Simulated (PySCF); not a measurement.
PySCF input file for B(Cl)(F)(NHMe) (CH4BClFN), SMILES CNB(F)Cl, PBE/def2-TZVP. Coordinates come from a r2SCAN-D4/def2-SVP optimisation. This is a generated structure with no PubChem entry under its InChIKey; it may be hypothetical. The values are those of a single conformer.

```python
import numpy as np
from pyscf import gto, scf, dft, lo
from pyscf.data import radii
from pyscf.prop.polarizability import rks as pol

mol = gto.M(
    atom='''
    B     0.22431973   -0.10557101    0.00000000
    Cl   -0.36166526   -1.78290297    0.00000000
    F     1.54118956    0.10423747   -0.00000000
    N    -0.67209413    0.96107879   -0.00000000
    C    -0.31088665    2.36425362   -0.00000000
    H    -1.66597425    0.75937524   -0.00000000
    H    -0.69577107    2.88591383    0.89293787
    H    -0.69577107    2.88591382   -0.89293787
    H     0.78349986    2.45479223   -0.00000000
    ''',
    basis='def2-TZVP',
    charge=0,
    spin=0,
    symmetry=True,
    max_memory=1600,
    verbose=4,
)
mf = dft.RKS(mol, xc='pbe').density_fit(auxbasis='def2-universal-jkfit')
mf.grids.level = 3
mf.conv_tol = 1e-10
mf.max_cycle = 100
mf.kernel()
mf.analyze()

# [left out here: the lines that compute and print the populations, bond orders and multipoles]
```

Log of the run:

```
PySCF version 2.14.0

[INPUT] verbose = 4
[INPUT] num. atoms = 9
[INPUT] num. electrons = 48
[INPUT] charge = 0
[INPUT] spin (= nelec alpha-beta = 2S) = 0
[INPUT] symmetry True subgroup None
[INPUT] Mole.unit = angstrom
[INPUT] Symbol           X                Y                Z      unit          X                Y                Z       unit  Magmom
[INPUT]  1 B      0.224319730000  -0.105571010000   0.000000000000 AA    0.423902854036  -0.199500295594   0.000000000000 Bohr   0.0
[INPUT]  2 Cl    -0.361665260000  -1.782902970000   0.000000000000 AA   -0.683448290170  -3.369198319974   0.000000000000 Bohr   0.0
[INPUT]  3 F      1.541189560000   0.104237470000   0.000000000000 AA    2.912426174439   0.196980270218   0.000000000000 Bohr   0.0
[INPUT]  4 N     -0.672094130000   0.961078790000   0.000000000000 AA   -1.270073835628   1.816175697228   0.000000000000 Bohr   0.0
[INPUT]  5 C     -0.310886650000   2.364253620000   0.000000000000 AA   -0.587490624284   4.467791830812   0.000000000000 Bohr   0.0
[INPUT]  6 H     -1.665974250000   0.759375240000   0.000000000000 AA   -3.148235063078   1.435011229376   0.000000000000 Bohr   0.0
[INPUT]  7 H     -0.695771070000   2.885913830000   0.892937870000 AA   -1.314816767696   5.453586757795   1.687408020552 Bohr   0.0
[INPUT]  8 H     -0.695771070000   2.885913820000  -0.892937870000 AA   -1.314816767696   5.453586738897  -1.687408020552 Bohr   0.0
[INPUT]  9 H      0.783499860000   2.454792230000   0.000000000000 AA    1.480600154035   4.638885007410   0.000000000000 Bohr   0.0

nuclear repulsion = 207.366123675415
point group symmetry = Cs
symmetry origin: [-2.75585051e-09  2.36215756e-09  0.00000000e+00]
symmetry axis x: [ 1.00000000e+00  2.11487627e-10 -3.12469585e-19]
symmetry axis y: [ 2.11487627e-10 -1.00000000e+00 -7.70697499e-11]
symmetry axis z: [-9.26001051e-19 -7.70697499e-11  1.00000000e+00]
num. orbitals of irrep A' = 125
num. orbitals of irrep A" = 60
number of shells = 73
number of NR pGTOs = 279
number of NR cGTOs = 185
basis = def2-TZVP
ecp = {}


[settings echo left out]
init E= -680.294942746797
HOMO (A") = -0.299546360395023  LUMO (A") = -0.0478022505505784  gap/eV = 6.85031
cycle= 1 E= -679.896378841843  delta_E= 0.399  |g|= 0.603  |ddm|= 2.29
HOMO (A") = -0.167527968576728  LUMO (A') = 0.0167110635191692  gap/eV = 5.01340
cycle= 2 E= -679.758633568646  delta_E= 0.138  |g|=  1.1  |ddm|= 1.02
HOMO (A") = -0.232083210653339  LUMO (A') = -0.000285349843333322  gap/eV = 6.30754
cycle= 3 E= -679.961708624249  delta_E= -0.203  |g|= 0.123  |ddm|= 0.644
HOMO (A") = -0.24036142050439  LUMO (A") = -0.00226034187513413  gap/eV = 6.47906
cycle= 4 E= -679.964877327806  delta_E= -0.00317  |g|= 0.0409  |ddm|= 0.125
HOMO (A") = -0.237714847173732  LUMO (A") = -0.00139988861108797  gap/eV = 6.43046
cycle= 5 E= -679.965094670442  delta_E= -0.000217  |g|= 0.0159  |ddm|= 0.0289
HOMO (A") = -0.238754939780808  LUMO (A') = -0.0011565459353773  gap/eV = 6.46538
cycle= 6 E= -679.965148091799  delta_E= -5.34e-05  |g|= 0.00549  |ddm|= 0.0128
HOMO (A") = -0.238394543434293  LUMO (A') = -0.00110094834676428  gap/eV = 6.45709
cycle= 7 E= -679.965153050655  delta_E= -4.96e-06  |g|= 0.00155  |ddm|= 0.00324
HOMO (A") = -0.238495369876608  LUMO (A') = -0.00112310145978257  gap/eV = 6.45923
cycle= 8 E= -679.965153571037  delta_E= -5.2e-07  |g|= 0.000304  |ddm|= 0.00103
HOMO (A") = -0.238478134860836  LUMO (A') = -0.00111798751488692  gap/eV = 6.45890
cycle= 9 E= -679.965153589959  delta_E= -1.89e-08  |g|= 7.14e-05  |ddm|= 0.000231
HOMO (A") = -0.238482080444061  LUMO (A') = -0.00112055772707241  gap/eV = 6.45894
cycle= 10 E= -679.965153590954  delta_E= -9.95e-10  |g|= 3.46e-05  |ddm|= 7.07e-05
HOMO (A") = -0.238481553306967  LUMO (A') = -0.0011198563475423  gap/eV = 6.45894
cycle= 11 E= -679.965153591264  delta_E= -3.1e-10  |g|= 8.14e-06  |ddm|= 3.04e-05
HOMO (A") = -0.238481636626565  LUMO (A') = -0.00111995681983952  gap/eV = 6.45894
cycle= 12 E= -679.965153591278  delta_E= -1.39e-11  |g|= 1.52e-06  |ddm|= 5.58e-06
HOMO (A") = -0.238481441832395  LUMO (A') = -0.00111990556829485  gap/eV = 6.45894
Extra cycle  E= -679.965153591276  delta_E= 1.59e-12  |g|= 1.71e-06  |ddm|= 2.87e-06
converged SCF energy = -679.965153591276
**** SCF Summaries ****
Total Energy =                        -679.965153591276021
Nuclear Repulsion Energy =             207.366123675414627
One-electron Energy =                -1348.774205408789157
Two-electron Energy =                  461.442928142098481
Two-electron Coulomb Energy =          517.695177778593006
DFT Exchange-Correlation Energy =      -56.252249636494540
HOMO-LUMO gap [eV] =                     6.458936389582653
Wave-function symmetry = A'
occupancy for each irrep:     A'   A"
                              19    5
**** MO energy ****
MO #1 (A' #1), energy= -100.647925787558 occ= 2
MO #2 (A' #2), energy= -24.2590275795575 occ= 2
MO #3 (A' #3), energy= -14.0024802053861 occ= 2
MO #4 (A' #4), energy= -9.92346565691091 occ= 2
[...]
pop of  0 B 2py           0.71736
pop of  0 B 2pz           0.61036
pop of  0 B 3px           0.01924
pop of  0 B 3py           0.01509
pop of  0 B 3pz           0.00270
pop of  0 B 4px           0.00188
pop of  0 B 4py           0.00098
pop of  0 B 4pz           0.00012
pop of  0 B 3dxy          0.00388
pop of  0 B 3dyz          0.00367
pop of  0 B 3dz^2         0.00148
pop of  0 B 3dxz          0.00625
pop of  0 B 3dx2-y2       0.00205
pop of  0 B 4dxy          0.00064
pop of  0 B 4dyz          0.00007
pop of  0 B 4dz^2         0.00009
pop of  0 B 4dxz          0.00038
pop of  0 B 4dx2-y2       0.00106
pop of  0 B 4f-3          0.00071
pop of  0 B 4f-2          0.00005
pop of  0 B 4f-1          0.00101
pop of  0 B 4f+0          0.00084
pop of  0 B 4f+1          0.00073
pop of  0 B 4f+2          0.00007
pop of  0 B 4f+3          0.00074
pop of  1 Cl 1s           1.99999
pop of  1 Cl 2s           1.99963
pop of  1 Cl 3s           1.81743
pop of  1 Cl 4s           0.00366
pop of  1 Cl 5s           0.00021
pop of  1 Cl 2px          1.99989
pop of  1 Cl 2py          1.99987
pop of  1 Cl 2pz          1.99989
pop of  1 Cl 3px          1.88358
pop of  1 Cl 3py          1.51888
pop of  1 Cl 3pz          1.87387
pop of  1 Cl 4px          0.00242
pop of  1 Cl 4py          0.00335
pop of  1 Cl 4pz          0.00125
pop of  1 Cl 5px          0.00012
pop of  1 Cl 5py          0.00019
pop of  1 Cl 5pz          0.00014
pop of  1 Cl 6px          0.00016
pop of  1 Cl 6py          0.00007
pop of  1 Cl 6pz          0.00005
pop of  1 Cl 3dxy         0.00425
pop of  1 Cl 3dyz         0.00281
pop of  1 Cl 3dz^2        0.00246
pop of  1 Cl 3dxz         0.00031
pop of  1 Cl 3dx2-y2      0.00564
pop of  1 Cl 4dxy         0.00021
pop of  1 Cl 4dyz         0.00013
pop of  1 Cl 4dz^2        0.00003
pop of  1 Cl 4dxz         0.00006
pop of  1 Cl 4dx2-y2      0.00022
pop of  1 Cl 4f-3         0.00026
pop of  1 Cl 4f-2         0.00007
pop of  1 Cl 4f-1         0.00023
pop of  1 Cl 4f+0         0.00008
pop of  1 Cl 4f+1         0.00003
pop of  1 Cl 4f+2         0.00011
pop of  1 Cl 4f+3         0.00043
pop of  2 F 1s            1.99995
pop of  2 F 2s            1.77427
pop of  2 F 3s            0.00299
pop of  2 F 4s            0.00075
pop of  2 F 5s            0.00002
pop of  2 F 2px           1.72680
pop of  2 F 2py           1.90806
pop of  2 F 2pz           1.85358
pop of  2 F 3px           0.00035
pop of  2 F 3py           0.00341
pop of  2 F 3pz           0.00169
pop of  2 F 4px           0.00027
pop of  2 F 4py           0.00012
pop of  2 F 4pz           0.00013
pop of  2 F 3dxy          0.00144
pop of  2 F 3dyz          0.00005
pop of  2 F 3dz^2         0.00119
pop of  2 F 3dxz          0.00147
pop of  2 F 3dx2-y2       0.00339
pop of  2 F 4dxy          0.00015
pop of  2 F 4dyz          0.00001
pop of  2 F 4dz^2         0.00020
pop of  2 F 4dxz          0.00015
pop of  2 F 4dx2-y2       0.00055
pop of  2 F 4f-3          0.00008
pop of  2 F 4f-2          0.00001
pop of  2 F 4f-1          0.00000
pop of  2 F 4f+0          0.00002
pop of  2 F 4f+1          0.00009
pop of  2 F 4f+2          0.00004
pop of  2 F 4f+3          0.00016
pop of  3 N 1s            1.99989
pop of  3 N 2s            1.21705
pop of  3 N 3s            0.00227
pop of  3 N 4s            0.00086
pop of  3 N 5s            0.00003
pop of  3 N 2px           1.26210
pop of  3 N 2py           1.19880
pop of  3 N 2pz           1.60247
pop of  3 N 3px           0.00198
pop of  3 N 3py           0.00215
pop of  3 N 3pz           0.01011
pop of  3 N 4px           0.00074
pop of  3 N 4py           0.00028
pop of  3 N 4pz           0.00011
pop of  3 N 3dxy          0.00084
pop of  3 N 3dyz          0.00034
pop of  3 N 3dz^2         0.00259
pop of  3 N 3dxz          0.00005
pop of  3 N 3dx2-y2       0.00094
pop of  3 N 4dxy          0.00012
pop of  3 N 4dyz          0.00008
pop of  3 N 4dz^2         0.00028
pop of  3 N 4dxz          0.00005
pop of  3 N 4dx2-y2       0.00023
pop of  3 N 4f-3          0.00031
pop of  3 N 4f-2          0.00001
pop of  3 N 4f-1          0.00039
pop of  3 N 4f+0          0.00034
pop of  3 N 4f+1          0.00045
pop of  3 N 4f+2          0.00001
pop of  3 N 4f+3          0.00067
pop of  4 C 1s            1.99985
pop of  4 C 2s            1.02546
pop of  4 C 3s            0.00257
pop of  4 C 4s            0.00099
pop of  4 C 5s            0.00005
pop of  4 C 2px           1.14511
pop of  4 C 2py           0.90784
pop of  4 C 2pz           1.14288
pop of  4 C 3px           0.00239
pop of  4 C 3py           0.00452
pop of  4 C 3pz           0.00244
pop of  4 C 4px           0.00031
pop of  4 C 4py           0.00062
pop of  4 C 4pz           0.00018
pop of  4 C 3dxy          0.00049
pop of  4 C 3dyz          0.00251
pop of  4 C 3dz^2         0.00126
pop of  4 C 3dxz          0.00095
pop of  4 C 3dx2-y2       0.00147
pop of  4 C 4dxy          0.00023
pop of  4 C 4dyz          0.00006
pop of  4 C 4dz^2         0.00009
pop of  4 C 4dxz          0.00018
pop of  4 C 4dx2-y2       0.00018
pop of  4 C 4f-3          0.00013
pop of  4 C 4f-2          0.00004
pop of  4 C 4f-1          0.00073
pop of  4 C 4f+0          0.00001
pop of  4 C 4f+1          0.00055
pop of  4 C 4f+2          0.00002
pop of  4 C 4f+3          0.00053
pop of  5 H 1s            0.73825
pop of  5 H 2s            0.00557
pop of  5 H 3s            0.00436
pop of  5 H 2px           0.00056
pop of  5 H 2py           0.00013
pop of  5 H 2pz           0.00134
pop of  6 H 1s            0.87374
pop of  6 H 2s            0.00397
pop of  6 H 3s            0.00258
pop of  6 H 2px           0.00017
pop of  6 H 2py           0.00023
pop of  6 H 2pz           0.00046
pop of  7 H 1s            0.87374
pop of  7 H 2s            0.00397
pop of  7 H 3s            0.00258
pop of  7 H 2px           0.00017
pop of  7 H 2py           0.00023
pop of  7 H 2pz           0.00046
pop of  8 H 1s            0.85594
pop of  8 H 2s            0.00473
pop of  8 H 3s            0.00276
pop of  8 H 2px           0.00064
pop of  8 H 2py           0.00010
pop of  8 H 2pz           0.00008
 [note: PySCF takes these on meta-Lowdin orbitals]
 ** Mulliken atomic charges  **
charge of    0B =      0.33134
charge of    1Cl =     -0.12197
charge of    2F =     -0.28141
charge of    3N =     -0.30657
charge of    4C =     -0.24463
charge of    5H =      0.24979
charge of    6H =      0.11885
charge of    7H =      0.11885
charge of    8H =      0.13576
Dipole moment(X, Y, Z, Debye): -1.62397,  2.43467,  0.00000
Mulliken charges [ 0.2937 -0.1892 -0.223  -0.2254 -0.2785  0.2163  0.1296  0.1296  0.1469] spin [0. 0. 0. 0. 0. 0. 0. 0. 0.]
lowdin charges [-1.2765  0.5265  0.3349  0.1482 -0.3047  0.2031  0.1173  0.1173  0.1339] spin [0. 0. 0. 0. 0. 0. 0. 0. 0.]
meta_lowdin charges [ 0.3313 -0.122  -0.2814 -0.3066 -0.2446  0.2498  0.1188  0.1188  0.1358] spin [0. 0. 0. 0. 0. 0. 0. 0. 0.]
IAO charges [ 0.4084 -0.1201 -0.3075 -0.4085 -0.3172  0.2848  0.1475  0.1475  0.1651] spin [0. 0. 0. 0. 0. 0. 0. 0. 0.]
bond order B1-Cl2: Mayer 1.208, Wiberg (Lowdin) 2.079
bond order B1-F3: Mayer 1.210, Wiberg (Lowdin) 2.068
bond order B1-N4: Mayer 1.406, Wiberg (Lowdin) 1.763
bond order Cl2-N4: Mayer 0.008, Wiberg (Lowdin) 0.127
bond order F3-N4: Mayer 0.007, Wiberg (Lowdin) 0.105
bond order B1-C5: Mayer 0.037, Wiberg (Lowdin) 0.247
bond order N4-C5: Mayer 0.930, Wiberg (Lowdin) 1.317
bond order B1-H6: Mayer 0.024, Wiberg (Lowdin) 0.136
bond order N4-H6: Mayer 0.909, Wiberg (Lowdin) 0.830
bond order C5-H7: Mayer 0.960, Wiberg (Lowdin) 0.922
bond order C5-H8: Mayer 0.960, Wiberg (Lowdin) 0.922
bond order C5-H9: Mayer 0.969, Wiberg (Lowdin) 0.904
dipole / D [-1.624   2.4347  0.    ] traceless quadrupole (Buckingham) / D A [[-0.458  -1.8644 -0.    ]
 [-1.8644  1.6819  0.    ]
 [-0.      0.     -1.2238]]
ESP charges [ 0.1763 -0.1486 -0.1431 -0.248  -0.0865  0.2383  0.0593  0.0593  0.093 ]
Isotropic polarizability 48.0664307461
Polarizability anisotropy 25.2977611503
```

The run converged.
